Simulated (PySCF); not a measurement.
C4H9O2 (SMILES CO[CH]COC), doublet, at a GFN2-xTB geometry.

Input for PySCF:
```python
from pyscf import gto, scf, dft

mol = gto.M(
    atom='''
C     2.44129226    0.10115715   -0.14365186
O     1.56726821   -0.94954595   -0.46138878
C     0.22932293   -0.77598112   -0.22669731
C    -0.32239378    0.22871530    0.72742444
O    -1.73011919    0.27144562    0.68370228
C    -2.23395775    0.78719933   -0.52420138
H     2.43834871    0.31924637    0.92939839
H     3.43408012   -0.23362932   -0.44167811
H     2.19011721    1.01479636   -0.69366486
H    -0.31292108   -1.69511218   -0.37458880
H     0.09124656    1.23322774    0.52733650
H    -0.09077691   -0.02608709    1.77733696
H    -1.88811586    0.19943457   -1.38112938
H    -1.92659121    1.83183747   -0.66456328
H    -3.31816179    0.73454499   -0.45419885
''',
    basis='sto-3g',
    spin=1,
    verbose=3,
)

mf = dft.UKS(mol)
mf.xc = 'camb3lyp'
mf.kernel()
```

Question: What does this run give for the dipole moment, number of basis functions, Mulliken (on the basis functions themselves) charges in atom order?

Answer: 
```json
{
  "dipole_moment": "1.77 D",
  "number_of_basis_functions": "39",
  "Mulliken (on the basis functions themselves) charges in atom order": "C1 -0.12, O2 -0.18, C3 -0.03, C4 -0.06, O5 -0.22, C6 -0.13, H7 0.09, H8 0.10, H9 0.09, H10 0.07, H11 0.07, H12 0.08, H13 0.08, H14 0.07, H15 0.09"
}
```

These values belong to the state on which the SCF converged, which isn't shown to be the lowest.
